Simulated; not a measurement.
Cf29+, configuration [Xe] 4f14 5d1.

All-electron calculation, scalar-relativistic Kohn-Sham, LDA (Slater exchange, VWN5 correlation), spin-polarised, spherical densities, finite nucleus; open shells are filled with parallel spins first (spin-orbit coupling, left out, can overturn this in heavy ions); Fermi nuclear charge, rms radius 5.84 fm (estimated from 0.836 A^(1/3) + 0.57 fm). Program: a radial shooting solver on a logarithmic mesh with Libxc functionals.

Energy parts (hartree):
total: -32548.9929
kinetic: 39402.4789
electron-nucleus: -81310.6803
Hartree: 9839.8024
exchange-correlation: -480.5938

Orbitals (lengths in bohr, moments of r in powers of bohr):
orbital  occ.  eigenvalue (hartree)      <r>
1s up       1             -5005.723  0.01241
1s down     1             -5005.722  0.01241
2s up       1             -983.9255  0.05202
2s down     1             -983.9128  0.05202
2p up       3             -804.3487  0.04936
2p down     3             -804.3373  0.04936
3s up       1             -275.3616   0.1343
3s down     1             -275.3544   0.1343
3p up       3             -226.1975   0.1399
3p down     3             -226.1900   0.1399
3d up       5             -187.5950   0.1276
3d down     5             -187.5847   0.1276
4s up       1             -93.69741   0.2876
4s down     1             -93.68483   0.2876
4p up       3             -77.54427   0.3117
4p down     3             -77.53135   0.3117
4d up       5             -62.77297   0.3207
4d down     5             -62.75785   0.3207
4f up       7             -47.73849   0.3085
4f down     7             -47.72316   0.3084
5s up       1             -41.75227   0.5593
5s down     1             -41.69437   0.5590
5p up       3             -36.01508   0.6130
5p down     3             -35.94955   0.6128
5d up       1             -30.28488   0.6624
5d down     0             -30.21634   0.6622
6s up       0             -23.68207   0.9448
6s down     0             -23.63122   0.9458
6p up       0             -21.08620    1.026
6p down     0             -21.04288    1.027

The highest occupied level is 5d up at -824.09 eV. The density falls to 0.001 e/bohr^3 at r = 1.44 bohr. For comparison, the ionisation energy in NIST's Atomic Spectra Database is 847 eV (theoretical). In exact Kohn-Sham theory the highest level is minus the ionisation energy, but local and semilocal functionals leave it too shallow, through self-interaction and a potential that decays too fast; potentials with the right tail come closer. The electron density at the nucleus is 1.144e+07 e/bohr^3 (large components only). Spin moment in Bohr magnetons: 1. Summed over all electrons, <r^2> = 7.666 bohr^2, which gives a Langevin (diamagnetic) susceptibility term of -6.07 x 10^-6 cm^3/mol. The spin density at the nucleus is -42.35 e/bohr^3 (1s -2.07, 2s -8.58, 3s 0.35, 4s 3.20, 5s -35.25).

The run behind this took 0.27 s of wall time on one thread (processor not recorded).
